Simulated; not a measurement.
Consider the ligand exchange at the Sn–C bond: `B[CH2][SnH2][F]` + HI → `[F][SnH2][I]` + `BC`.

Program: an electronic-structure code. Geometries: PBE0-D4/def2-TZVP. ΔE: electronic, gas phase. CBS: MP2 limit from def2 TZ/QZ plus the TZ coupled-cluster correction, frozen cores. This one scheme is used for every species. DFT in def2-TZVPP. def2 core potentials past Kr. For I, Sn outer-core shells are correlated without core-valence functions, which leaves a few kJ/mol of doubt a bond. Each species was taken in one conformer, which may not be the lowest.

| level | ΔE (kcal/mol) | difference from CCSD(T)/CBS |
| --- | --- | --- |
| PBE-D4 | -22.2 | 0.7 |
| ωB97X-V | -23.6 | -0.7 |
| ωB97M-V | -22.9 | 0.0 |
| r2SCAN | -23.7 | -0.8 |
| SCS-MP2/def2-TZVPP | -21.7 | 1.2 |
| CCSD/def2-TZVPP | -20.9 | 2.0 |
| CCSD(T)/def2-TZVPP | -20.0 | 2.9 |
| MP2/def2-QZVPP | -22.9 | 0.0 |
| HF/CBS(def2) | -29.4 | -6.5 |
| MP2/CBS(def2) | -24.1 | -1.2 |
| CCSD(T)/CBS | -22.9 | 0 |

Largest T1 diagnostic among the species: 0.013.

From PBE to PBE0 (25 % exact exchange), in def2-TZVPP and without D4, ΔE moves by −1.1 kcal/mol. The D4 term adds +0.8 kcal/mol with B3LYP and +0.4 kcal/mol with PBE0; it sums over pairs of atoms, weighted by their polarisabilities, and B3LYP, whose exchange is more repulsive, gets the larger term.

B3LYP here is the variant with VWN-RPA as its local correlation; programs differ in this.

CCSD(T)/CBS has its own doubt, a few kJ/mol and more with outer-core shells, so smaller differences from it don't rank the levels.

Wall-clock times of runs on species here (2 to 10 atoms): PBE0-D4/def2-TZVPP single point (4 runs), 0.35 to 2.9 s each on 2 to 4 threads; wB97X-V/def2-TZVPP single point (4 runs), 0.9 to 9 s each on 2 to 4 threads; MP2/def2-QZVPP single point (2 runs), 9.5 to 12 s each on 2 to 4 threads; PBE0-D4/def2-TZVP vibrational analysis (3 runs), 3.6 to 79 s each on 2 threads. The processor was Intel Xeon 6975P-C (where recorded). Some hosts were shared, and the program was a development build.
